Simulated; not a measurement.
A set of 12 reactions (redistribution), with CCSD(T)/CBS values in kJ/mol:

| reaction | ΔE |
| --- | --- |
| `FC([SiH3])[SiH2]Cl` + `C[SiH]([SiH3])I` → `C[SiH]([SiH3])[SiH3]` + `FC(I)[SiH2]Cl` | 118.4 |
| `C[SiH2]C(F)Cl` + `N[Si]1(F)C=N1` → `C[Si@H](F)[C@@H](F)Cl` + `N[SiH]1C=N1` | -1.7 |
| `[AlH2][NH][SiH2][SiH3]` + `CN[SiH2]O` → `O[SiH2][NH][AlH2]` + `CN[SiH2][SiH3]` | 3.9 |
| `[CH3][AlH][C]#N` + `C[SiH2][CH2][GeH3]` → `[CH3][AlH][CH2][GeH3]` + `C[SiH2]C#N` | 27.2 |
| `C[SiH2][SnH2][CH3]` + `BN[SiH2]Cl` → `C[SiH2]N[SiH2]Cl` + `[BH2][SnH2][CH3]` | 113.1 |
| `[CH3][Ta]([CH3])(=[O])[F]` + `B[Se][SiH2]F` → `[CH3][Ta](=[O])([F])[F]` + `B[Se][SiH2]C` | -57.1 |
| `S[SiH2][TeH]` + `OB(F)[SiH3]` → `OB(F)[SiH2]S` + `[SiH3][TeH]` | 1.7 |
| `[SeH]C1BO1` + `CO[SiH](C)F` → `CO[SiH](F)[SeH]` + `CC1BO1` | -60.5 |
| `[CH3][AlH][C]#N` + `O[SiH](Cl)CF` → `N#[C][AlH][OH]` + `C[SiH](Cl)CF` | -41.1 |
| `[CH3][GeH2][TeH]` + `O[SiH2]C(F)Cl` → `O[SiH2]C(F)[TeH]` + `[CH3][GeH2][Cl]` | -35.0 |
| `O=CB[TeH]` + `[F][Al]1[CH2][O]1` → `O=CBF` + `[TeH][Al]1[CH2][O]1` | -5.6 |
| `CSB(O)Cl` + `C=[CH][AlH2]` → `OBCl` + `C=[C]([AlH2])SC` | 88.6 |

Gas-phase electronic energies from the program, PBE0-D4/def2-TZVP geometries. CCSD(T)/CBS is the MP2 limit (def2-TZVPP, def2-QZVPP) plus CCSD(T) − MP2 in def2-TZVPP, frozen cores. This one scheme is used for every species. Functionals use def2-TZVPP. B3LYP here is the variant with VWN-RPA as its local correlation; programs differ in this. Elements past krypton have def2 core potentials. For Ge, I, Se, Sn, Ta, Te outer-core shells are correlated without core-valence functions, which leaves a few kJ/mol of doubt a bond. Scalar relativity is left out up to krypton. One conformer a species, not always the lowest.

Q: Give the mean, mean absolute and largest difference (level minus CCSD(T)/CBS, kJ/mol) for: PBE-D4, r2SCAN-D4, PBE0-D4, B3LYP-D4, ωB97X-V, ωB97M-V, B2PLYP, PBE, PBE0, CCSD/def2-TZVPP, HF/def2-QZVPP, SCS-MP2/def2-QZVPP, HF/CBS(def2), MP2/CBS(def2). (An estimate is asked.)

A: The calculation gave: 
| level | mean | mean absolute | largest |
| --- | --- | --- | --- |
| PBE-D4 | -1.4 | 6.3 | -16.7 |
| r2SCAN-D4 | -0.4 | 3.2 | -10.9 |
| PBE0-D4 | -0.8 | 3.9 | -10.7 |
| B3LYP-D4 | -0.5 | 2.6 | -7.2 |
| ωB97X-V | -0.9 | 2.6 | -11.2 |
| ωB97M-V | 0.1 | 2.9 | -7.6 |
| B2PLYP | 0.1 | 2.1 | -4.8 |
| PBE | -1.1 | 6.5 | 16.4 |
| PBE0 | -0.4 | 4.1 | 11.0 |
| CCSD/def2-TZVPP | -0.1 | 2.1 | -5.5 |
| HF/def2-QZVPP | 0.2 | 8.4 | -23.1 |
| SCS-MP2/def2-QZVPP | 0.1 | 1.4 | 6.3 |
| HF/CBS(def2) | 0.2 | 8.4 | -22.8 |
| MP2/CBS(def2) | 1.0 | 2.0 | 8.8 |

The largest T1 diagnostic in the set is 0.020, for `[CH3][Ta](=[O])([F])[F]` (customary mark 0.02).

CCSD(T)/CBS is a level of theory with its own doubt, and the functionals carry their triple-zeta basis error, so these figures describe this set and don't rank the functionals.

Wall times of runs on species here (5 to 14 atoms): PBE-D4/def2-TZVPP single point (47 runs), 0.9 to 4.7 s each on 2 to 4 threads, plus one NVIDIA H100 GPU for 2 of the runs; B3LYP-D4/def2-TZVPP single point (47 runs), 1.2 to 8.5 s each on 2 to 4 threads, plus one NVIDIA H100 GPU for 2 of the runs; wB97X-V/def2-TZVPP single point (47 runs), 2.3 to 15 s each on 2 to 4 threads, plus one NVIDIA H100 GPU for 2 of the runs; MP2/def2-QZVPP single point (45 runs), 3.1 to 37 s each on 2 to 4 threads, plus one NVIDIA H100 GPU for 3 of the runs; CCSD(T)/def2-TZVPP single point (47 runs), 2.8 s to 5.7 min each on 2 to 4 threads, plus one NVIDIA H100 GPU for 5 of the runs; CCSD(T)/def2-QZVPP single point (2 runs), 7 s to 4.8 min each on 2 threads, plus one NVIDIA H100 GPU for one of the runs. They ran on various AMD EPYC, Arm Neoverse and Intel Xeon processors (where recorded). Some hosts and some GPUs were shared, and the program was a development build.
